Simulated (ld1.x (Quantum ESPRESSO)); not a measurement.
## Logarithmic derivatives: manganese (Mn), ultrasoft

| Item | Value |
| --- | --- |
| Element | Mn |
| Generator | ld1.x (Quantum ESPRESSO) 7.5 |
| Type | ultrasoft |
| Functional | LDA (PZ) |
| Relativity | scalar-relativistic |
| Frozen core | [Ar] |
| Valence charge | 7 |
| Reference configuration | 3d5 4s0 4p0 (charge +2) |
| Partial waves | 4s (bound, empty): rcut 0.65, rcutus 0.90 bohr; 4s channel at -0.65 Ry: rcut 0.65, rcutus 0.90 bohr; 4p (bound, empty): rcut 2.60, rcutus 3.20 bohr; 4p channel at -0.4 Ry: rcut 2.60, rcutus 3.20 bohr; 3d (bound): rcut 1.60, rcutus 2.15 bohr; 3d channel at -0.6 Ry: rcut 1.60, rcutus 2.15 bohr |
| Local potential | all-electron potential smoothed inside 1.75 bohr (lloc = -1) |
| Core correction | Bessel-smoothed model core, default radius (core density twice the valence density) |
| Augmentation charge | built from norm-conserving waves at rcut, not smoothed further |

The phase is arctan(r·u′/u) with u = r·R(r), unwrapped; energies in Ry, scanned from -4 to 5 Ry. A pole is an energy at which the radial function vanishes at the test radius. The pseudo phase is shifted by a multiple of π to meet the all-electron one at the reference energy, and phase errors are pseudo minus all-electron; the curves can meet again beyond the range given. Levels narrower than the energy grid can be missing from the lists of poles.

Q: For each channel, where are the poles, and over which energies does the pseudopotential scatter like the atom?

A:

```
channel  radius (bohr)  reference energy (Ry)  poles, all-electron       poles, pseudo  unbroken range about the reference energy with phases within 0.05 rad  phase error 1 Ry above the reference energy (rad)
      s           3.49                  -1.44          -1.01, 3.16         -1.01, 3.16                                                        the whole range                                             -0.000
      p           3.49                  -1.02          -0.33, 3.89         -0.33, 2.63                                                              below 1.2                                             +0.000
      d           3.49                  -1.81          -1.78, 0.90  -1.78, -0.33, 2.27                                                             below -1.0                                             +0.099
```

A Bessel basis up to 400 Ry misses an occupied level by 0.16 Ry, so cutoffs and ghosts were not judged. Its overlap operator is not positive definite in a basis up to 400 Ry (lowest eigenvalue s -0.75), so the file is unfit for use: the generalised eigenproblem breaks down once the basis is large enough, and its test numbers describe a broken file. The 4s radius (0.65 bohr) lies inside the outermost node of the all-electron wave (1.05 bohr), which a nodeless pseudo-wave cannot match soundly.

Phases in the d channel:

```json
{"E (Ry)": "-4.00", "all-electron": "1.409", "pseudo": "1.409"}
{"E (Ry)": "-3.76", "all-electron": "1.402", "pseudo": "1.403"}
{"E (Ry)": "-3.52", "all-electron": "1.395", "pseudo": "1.395"}
{"E (Ry)": "-3.28", "all-electron": "1.386", "pseudo": "1.387"}
{"E (Ry)": "-3.04", "all-electron": "1.376", "pseudo": "1.377"}
{"E (Ry)": "-2.80", "all-electron": "1.363", "pseudo": "1.365"}
{"E (Ry)": "-2.56", "all-electron": "1.347", "pseudo": "1.349"}
{"E (Ry)": "-2.32", "all-electron": "1.325", "pseudo": "1.328"}
{"E (Ry)": "-2.08", "all-electron": "1.284", "pseudo": "1.290"}
{"E (Ry)": "-1.84", "all-electron": "0.516", "pseudo": "0.544"}
{"E (Ry)": "-1.60", "all-electron": "-1.815", "pseudo": "-1.805"}
{"E (Ry)": "-1.36", "all-electron": "-1.885", "pseudo": "-1.865"}
{"E (Ry)": "-1.12", "all-electron": "-1.959", "pseudo": "-1.922"}
{"E (Ry)": "-0.88", "all-electron": "-2.078", "pseudo": "-2.000"}
{"E (Ry)": "-0.64", "all-electron": "-2.321", "pseudo": "-2.134"}
{"E (Ry)": "-0.40", "all-electron": "-2.948", "pseudo": "-2.615"}
{"E (Ry)": "-0.16", "all-electron": "-3.898", "pseudo": "-5.686"}
{"E (Ry)": "0.08", "all-electron": "-4.342", "pseudo": "-6.497"}
{"E (Ry)": "0.32", "all-electron": "-4.526", "pseudo": "-7.136"}
{"E (Ry)": "0.56", "all-electron": "-4.625", "pseudo": "-7.435"}
{"E (Ry)": "0.80", "all-electron": "-4.691", "pseudo": "-7.585"}
{"E (Ry)": "1.04", "all-electron": "-4.742", "pseudo": "-7.672"}
{"E (Ry)": "1.28", "all-electron": "-4.787", "pseudo": "-7.730"}
{"E (Ry)": "1.52", "all-electron": "-4.833", "pseudo": "-7.772"}
{"E (Ry)": "1.76", "all-electron": "-4.887", "pseudo": "-7.803"}
{"E (Ry)": "2.00", "all-electron": "-4.962", "pseudo": "-7.829"}
{"E (Ry)": "2.24", "all-electron": "-5.085", "pseudo": "-7.851"}
{"E (Ry)": "2.48", "all-electron": "-5.357", "pseudo": "-7.871"}
{"E (Ry)": "2.72", "all-electron": "-6.139", "pseudo": "-7.889"}
{"E (Ry)": "2.96", "all-electron": "-7.108", "pseudo": "-7.906"}
{"E (Ry)": "3.20", "all-electron": "-7.463", "pseudo": "-7.923"}
{"E (Ry)": "3.44", "all-electron": "-7.609", "pseudo": "-7.940"}
{"E (Ry)": "3.68", "all-electron": "-7.686", "pseudo": "-7.959"}
{"E (Ry)": "3.92", "all-electron": "-7.736", "pseudo": "-7.980"}
{"E (Ry)": "4.16", "all-electron": "-7.771", "pseudo": "-8.004"}
{"E (Ry)": "4.40", "all-electron": "-7.799", "pseudo": "-8.033"}
{"E (Ry)": "4.64", "all-electron": "-7.821", "pseudo": "-8.070"}
{"E (Ry)": "4.88", "all-electron": "-7.841", "pseudo": "-8.120"}
```

The run behind this took 1.9 s on one thread (processor not recorded).
